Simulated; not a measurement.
Reactions of C2H7NSi (`NC1C[SiH2]1`).

Program: an electronic-structure code. Geometries: PBE0-D4/def2-TZVP. ΔE: electronic, gas phase. CCSD(T)/CBS adds triple-zeta CCSD(T) − MP2 to the extrapolated MP2 energy (def2 sets, frozen cores). This one scheme is used for every species. One conformer a species, not always the lowest.

Order these by ΔE at CCSD(T)/CBS, lowest first. (Best estimate.)
A. `NC1C[SiH2]1` → `C=C[SiH2]N`
B. `NC1C[SiH2]1` + CH₃NH₂ → `CNC1C[SiH2]1` + NH₃
C. `NC1C[SiH2]1` + H₂S → `SC1C[SiH2]1` + NH₃
D. `NC1C[SiH2]1` → `CC[Si]N`
E. `NC1C[SiH2]1` → `CN(C)[SiH]`

A (-38.3 kcal/mol), D (-33.5 kcal/mol), E (-12.4 kcal/mol), C (-7.7 kcal/mol), B (-4.5 kcal/mol).

Largest T1 diagnostic: 0.015, for `CN(C)[SiH]`.

Wall times of runs on species here: PBE0-D4/def2-TZVP vibrational analysis (9 runs), 2.9 s to 5.3 min each. They ran on 2 to 4 threads of various AMD EPYC and Arm Neoverse processors (where recorded). Some shared hosts; development build.
